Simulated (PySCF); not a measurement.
A series of related molecules.

All values: PBE0/pcSseg-1 (PySCF) at GFN2-xTB geometries, gas phase, one conformer each.

(1) Rank by HOMO–LUMO gap, highest first.
A. `C([SiH3])CC[C@H](C)F`
B. `FCCCC([SiH3])[SiH3]`
C. `C([SiH3])([SiH3])/C=C\[C@@H](C)F`
D. `C[C@H](F)CCNC([SiH3])[SiH3]`

(2) Rank by LUMO energy, lowest first.
A. `C([C@H](C)F)CC[SiH3]`
B. `C[C@@H](F)/C=C\C([SiH3])[SiH3]`
C. `C[C@H](F)CCNC([SiH3])[SiH3]`

(3) Rank by HOMO energy, highest first.
A. `FCCCC([SiH3])[SiH3]`
B. `C(CC([SiH3])[SiH3])CC`
C. `C[C@H](F)CCNC([SiH3])[SiH3]`
D. `C[C@H](/C=C\C([SiH3])[SiH3])F`

Answers

(1) A (9.23 eV), B (8.76 eV), C (6.92 eV), D (6.73 eV).

(2) B (-0.18 eV), C (0.50 eV), A (0.91 eV).

(3) C (-6.23 eV), D (-7.10 eV), B (-8.09 eV), A (-8.28 eV).

All values together:

| SMILES | change | formula | μ (D) | HOMO (eV) | LUMO (eV) | lowest IAO charge (e) | highest IAO charge (e) | lowest Hirshfeld charge (e) | highest Hirshfeld charge (e) |
| --- | --- | --- | --- | --- | --- | --- | --- | --- | --- |
| C[C@@H](F)CCC([SiH3])[SiH3] | parent | C5H15FSi2 | 2.13 | -8.19 | 0.50 | -0.636 (C) | +0.593 (Si) | -0.188 (C) | +0.307 (Si) |
| CCCCC([SiH3])[SiH3] | terminal F group replaced by H | C5H16Si2 | 0.94 | -8.09 | 0.56 | -0.637 (C) | +0.592 (Si) | -0.188 (C) | +0.305 (Si) |
| FCCCC([SiH3])[SiH3] | terminal C group replaced by H | C4H13FSi2 | 1.37 | -8.28 | 0.48 | -0.638 (C) | +0.580 (Si) | -0.187 (C) | +0.304 (Si) |
| C[C@H](F)CCNC([SiH3])[SiH3] | NH inserted into a C-C bond | C5H16FNSi2 | 1.36 | -6.23 | 0.50 | -0.530 (C) | +0.585 (Si) | -0.163 (N) | +0.300 (Si) |
| C[C@H](F)CCC[SiH3] | terminal Si group replaced by H | C5H13FSi | 1.99 | -8.33 | 0.91 | -0.530 (C) | +0.602 (Si) | -0.154 (C) | +0.315 (Si) |
| C[C@@H](F)/C=C\C([SiH3])[SiH3] | C-C bond made double | C5H13FSi2 | 1.78 | -7.10 | -0.18 | -0.639 (C) | +0.605 (Si) | -0.188 (C) | +0.313 (Si) |

Conformers: `[CH3:1][C@@H:2]([F:3])[CH2:4][CH2:5][CH:6]([SiH3:7])[SiH3:8]` with C1–C2–C4–C5 173°, C2–C4–C5–C6 -177°, C4–C5–C6–Si7 -64°; `[CH3:1][CH2:2][CH2:3][CH2:4][CH:5]([SiH3:6])[SiH3:7]` with C1–C2–C3–C4 178°, C2–C3–C4–C5 -176°, C3–C4–C5–Si6 169°; `[F:1][CH2:2][CH2:3][CH2:4][CH:5]([SiH3:6])[SiH3:7]` with F1–C2–C3–C4 66°, C2–C3–C4–C5 -179°, C3–C4–C5–Si6 -66°; `[CH3:1][C@H:2]([F:3])[CH2:4][CH2:5][NH:6][CH:7]([SiH3:8])[SiH3:9]` with C1–C2–C4–C5 176°, C2–C4–C5–N6 69°, C4–C5–N6–C7 170°, C5–N6–C7–Si8 57°; `[CH3:1][C@H:2]([F:3])[CH2:4][CH2:5][CH2:6][SiH3:7]` with C1–C2–C4–C5 -177°, C2–C4–C5–C6 180°, C4–C5–C6–Si7 179°; `[CH3:1][C@@H:2]([F:3])/[CH:4]=[CH:5]\[CH:6]([SiH3:7])[SiH3:8]` with C1–C2–C4–C5 89°, C4–C5–C6–Si7 -122°.

Problem. Give the shifts from the parent, `C[C@@H](F)CCC([SiH3])[SiH3]`.

Solution. 
| SMILES | change in μ (D) | change in HOMO (eV) | change in LUMO (eV) |
| --- | --- | --- | --- |
| CCCCC([SiH3])[SiH3] | -1.19 | +0.10 | +0.06 |
| FCCCC([SiH3])[SiH3] | -0.76 | -0.09 | -0.02 |
| C[C@H](F)CCNC([SiH3])[SiH3] | -0.77 | +1.96 | 0.00 |
| C[C@H](F)CCC[SiH3] | -0.14 | -0.14 | +0.41 |
| C[C@@H](F)/C=C\C([SiH3])[SiH3] | -0.35 | +1.09 | -0.68 |

Time and hardware: 6 timed runs behind this (PBE0/pcSseg-1 NMR shielding; inputs of 20 to 25 atoms) took 63 s to 2.4 min of wall time each (median 1.7 min), on one thread of Arm Neoverse N1 or Intel Xeon at 2.5 GHz. The hosts were shared with other jobs, which can slow a run.
